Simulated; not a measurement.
Computed order of ionisation of radium. At each step one electron was removed from each of the four highest sub-shells of the ion before, moves of one valence electron (up to charge 6) and the configuration listed by NIST were tried, and the lowest configuration was kept. Calculated with a radial shooting solver on a logarithmic mesh with Libxc functionals: scalar-relativistic Kohn-Sham, PBEsol, spin-polarised, spherical densities, finite nucleus; Fermi nuclear charge, rms radius of each element as measured or else 0.836 A^(1/3) + 0.57 fm. Open shells are filled with parallel spins first.

\begin{tabular}{lrrrrrr}
species & lowest configuration found & NIST configuration & margin to the next tried (eV) & IE (eV) & NIST IE (eV) & kind \\ \hline
Ra & [Rn] 7s2 & same & 1.515 & 5.277 & 5.278 & exp. \\
Ra+ & [Rn] 7s1 & same & 1.643 & 10.259 & 10.147 & exp. \\
Ra2+ & [Rn] & same & 16.432 & 33.648 & 31 & theory \\
Ra3+ & [Hg] 6p5 & same & 19.425 & 43.817 & 41 & theory \\
Ra4+ & [Hg] 6p4 & same & 20.282 & 54.239 & 53 & theory \\
Ra5+ & [Hg] 6p3 & same & 21.223 & 68.277 & 64 & theory \\
Ra6+ & [Hg] 6p2 & same & 18.754 & 79.872 & 82 & theory \\
Ra7+ & [Hg] 6p1 & same & 20.385 & 91.558 & 97 & theory \\
Ra8+ & [Hg] & same & 22.333 & 127.90 & 124 & theory \\
Ra9+ & [Xe] 4f14 5d10 6s1 & same & 45.691 & 143.34 & 140 & theory \\
Ra10+ & [Xe] 4f14 5d10 & same & 47.216 & 208.47 & 205 & theory \\
Ra11+ & [Xe] 4f14 5d9 & same & 93.763 & 230.80 & 227 & theory \\
Ra12+ & [Xe] 4f14 5d8 & same & 95.064 & 253.56 & 250 & theory \\
Ra13+ & [Xe] 4f14 5d7 & same & 96.384 & 276.68 & 274 & theory \\
\end{tabular}

Reference values: NIST Atomic Spectra Database (exp. = measured, semi-emp. = semi-empirical, theory = theoretical value adopted there). Open shells are spherical and high-spin; term and fine-structure splittings are not resolved. Spin-orbit splitting is averaged out at the scalar-relativistic level.

Beside tabulated values, note that scalar-relativistic runs lack spin-orbit coupling.

Cost: 15 timed runs behind this took 0.2 to 2.7 s of wall time each (median 0.21 s), on one thread (processor not recorded).
